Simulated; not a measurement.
Reaction (formal exchange of groups at the Si–S bond): `CO[SiH](F)SC` + `SS[SiH2]Cl` → `CO[SiH](F)S[SiH2]Cl` + `CSS`

Gas-phase electronic energies from the program, PBE0-D4/def2-TZVP geometries. CCSD(T)/CBS adds triple-zeta CCSD(T) − MP2 to the extrapolated MP2 energy (def2 sets, frozen cores). Functionals use def2-TZVPP. B3LYP here is the variant with VWN-RPA as its local correlation; programs differ in this. Each species was taken in one conformer, which may not be the lowest.

Q: Is it downhill or uphill in electronic energy at CCSD(T)/CBS, and by how much? (An estimate is asked.)

A: The calculation gave: Downhill: ΔE = -4.6 kcal/mol.

Q: What do these levels give: PBE-D4, PBE0-D4, ωB97M-V, PBE0, B3LYP, HF/def2-TZVPP, MP2/def2-TZVPP, SCS-MP2/def2-TZVPP, CCSD(T)/def2-TZVPP, HF/def2-QZVPP, SCS-MP2/def2-QZVPP, HF/CBS(def2)? (Best estimate.)

A: Computed: PBE-D4 -4.6, PBE0-D4 -4.8, ωB97M-V -4.6, PBE0 -4.8, B3LYP -4.4, HF/def2-TZVPP -4.7, MP2/def2-TZVPP -5.0, SCS-MP2/def2-TZVPP -4.7, CCSD(T)/def2-TZVPP -4.6, HF/def2-QZVPP -4.9, SCS-MP2/def2-QZVPP -4.7, HF/CBS(def2) -4.9 kcal/mol.

Largest T1 diagnostic among the species: 0.011.

Wall-clock times of runs on species here: PBE0-D4/def2-TZVP vibrational analysis (2 runs), 57 to 69 s each. They ran on 2 threads of Intel Xeon 6975P-C (where recorded). Some shared hosts; development build.
